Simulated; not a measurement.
Gas-phase electronic energies from the program, PBE0-D4/def2-TZVP geometries. CCSD(T)/CBS adds triple-zeta CCSD(T) − MP2 to the extrapolated MP2 energy (def2 sets, frozen cores). Functionals use def2-TZVPP. Scalar relativity is left out up to krypton. One conformer a species, not always the lowest.

Reaction (formal exchange of groups at a Zn–F bond): `[F][Zn][O][SiH3]` + `C[CH2][Al]([F])[F]` → `[F][Al]([F])[Zn][O][SiH3]` + `CCF`

CCSD(T)/CBS gives +18.7 kcal/mol.

Another level gave +14.2 kcal/mol. Which?
A. CCSD(T)/def2-TZVPP
B. LDA (SPW92)/def2-TZVPP
C. BHLYP/def2-TZVPP
D. MP2/def2-TZVPP

C. BHLYP 14.2, CCSD(T)/def2-TZVPP 17.4, MP2/def2-TZVPP 20.5, LDA (SPW92) 12.1 kcal/mol.

Largest T1 diagnostic among the species: 0.017.

At CCSD(T), def2-SVP lies −2.5 kcal/mol from the extrapolated value and def2-TZVPP −1.2 kcal/mol. Leaving LDA and LC-ωPBE aside and taking each functional with its dispersion term where it has one, the values, not all of them listed here, spread over 3.5 kcal/mol, from PBE-D4 to PBE-QIDH.

CCSD(T)/CBS has its own doubt, a few kJ/mol, so smaller differences from it don't rank the levels.

Wall times of runs on species here: PBE0-D4/def2-TZVP vibrational analysis (4 runs), 30 to 89 s each. They ran on 2 to 4 threads of AMD EPYC 7R13 or Arm Neoverse V2 (where recorded), plus one NVIDIA H100 GPU for one of the runs. Some shared hosts and GPUs; development build.
